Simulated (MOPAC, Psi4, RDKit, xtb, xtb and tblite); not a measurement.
Two geometries of SMILES COc1ccc(C(C)=O)cc1 (C9H10O2), singlet, relaxed at GFN2-xTB with one dihedral held; other torsions can differ between them too.

Structure A

```
21

C     -3.8533     0.1159     0.5396
O     -2.7791    -0.7464     0.8312
C     -1.5172    -0.3367     0.5482
C     -0.5008    -1.2508     0.8422
C      0.8178    -0.9351     0.6079
C      1.1626     0.3034     0.0655
C      2.5604     0.6646    -0.2732
C      3.6194     0.1792     0.6885
O      2.8334     1.2838    -1.2762
C      0.1439     1.1952    -0.2574
C     -1.1808     0.8961    -0.0052
H     -4.7512    -0.4204     0.8420
H     -3.7830     1.0505     1.1051
H     -3.9089     0.3400    -0.5302
H     -0.7808    -2.2084     1.2521
H      1.5826    -1.6617     0.8355
H      4.5430     0.7275     0.5220
H      3.8096    -0.8766     0.5026
H      3.2906     0.2957     1.7177
H      0.4082     2.1430    -0.7023
H     -1.9398     1.6216    -0.2516
```

Structure B

```
21

C      3.8162     0.1062     0.5380
O      2.7457    -0.7810     0.7539
C      1.4818    -0.3562     0.4863
C      0.4643    -1.2797     0.7357
C     -0.8526    -0.9503     0.5015
C     -1.1872     0.3068     0.0065
C     -2.6155     0.6518    -0.2744
C     -2.9780     0.5568    -1.7361
O     -3.3953     0.9829     0.5816
C     -0.1760     1.2198    -0.2500
C      1.1494     0.9010    -0.0065
H      4.7134    -0.4401     0.8245
H      3.7264     1.0036     1.1585
H      3.8919     0.3972    -0.5148
H      0.7366    -2.2510     1.1170
H     -1.6329    -1.6679     0.7067
H     -4.0149     0.8432    -1.8911
H     -2.3219     1.2032    -2.3153
H     -2.8218    -0.4653    -2.0763
H     -0.4222     2.2015    -0.6282
H      1.9090     1.6399    -0.2069
```

### Question
Which is lower in energy at the level B3LYP-D3(BJ)/def2-SVP // GFN2-xTB run with Psi4 1.11, and by how much?

### Answer
A is lower, by 5.14 kcal/mol (dihedral C5–C6–C7–O9: 140° in A, 80° in B).

E(B) − E(A) in kcal/mol at the other levels, on the same two geometries: GFN2-xTB (xtb and tblite) 2.56; MMFF94 // GFN2-xTB (RDKit) 4.16; B3LYP/def2-SVP // GFN2-xTB (Psi4) 5.08; PBE/def2-SVP // GFN2-xTB (Psi4) 5.33; PBE-D3(BJ)/def2-SVP // GFN2-xTB (Psi4) 5.35; UFF // GFN2-xTB (RDKit) 5.19; PM7, restricted, heats of formation // GFN2-xTB (MOPAC) 1.09; AM1, restricted, heats of formation // GFN2-xTB (MOPAC) 1.37; GFN1-xTB // GFN2-xTB (xtb) 2.96.
